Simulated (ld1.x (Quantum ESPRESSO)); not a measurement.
## LDA (PZ) PAW dataset for N (Z = 7), scalar-relativistic all-electron reference.

nitrogen (N), PAW, made with ld1.x (Quantum ESPRESSO) 7.5 (LDA (PZ), scalar-relativistic). Core [He], reference 2s2 2p2 (charge +1). Waves: 2s (bound): rcut 0.70, rcutus 0.90 bohr; 2s channel at 0.4 Ry: rcut 0.70, rcutus 0.90 bohr; 2p (bound): rcut 1.65, rcutus 2.00 bohr; 2p channel at 0.3 Ry: rcut 1.65, rcutus 2.00 bohr. Local part: all-electron potential smoothed inside 0.90 bohr (lloc = -1). Core correction: Bessel-smoothed model core inside 0.60 bohr. Augmentation charge: PSQ, inside the norm-conserving radii.

All-electron outer shells of the reference configuration (LDA (PZ), scalar-relativistic, ld1.x):

| shell | level (eV) | outermost node (bohr) | outermost maximum (bohr) |
| --- | --- | --- | --- |
| 2s | -32.25 | 0.32 | 0.99 |
| 2p | -20.82 | – | 0.91 |

(1) Is the overlap operator S = 1 + Σ q|β⟩⟨β| positive definite (Bessel basis up to 400 Ry)?

(2) Tests: 2s2 2p3; 2s2 2p1; 2s2 2p0; 2s1 2p0; 2s1 2p3; 2s0 2p5; 2s2 2p3.3. Which has the largest error in its energy relative to the reference configuration, and how large is it?

## Answers

(1) No: its lowest eigenvalue is -1.688, in the p channel, so the generalised eigenproblem breaks down once the basis is large enough.

(2) 2s2 2p3.3, with +424 meV (all-electron minus pseudo) on -15.40 eV.

The ghost test of this file was not conclusive. Its overlap operator is not positive definite in a basis up to 400 Ry (lowest eigenvalue p -1.69), so the file is unfit for use: the generalised eigenproblem breaks down once the basis is large enough, and its test numbers describe a broken file.

Timing: the calculation behind this needed 0.98 s of wall time on one thread (processor not recorded).
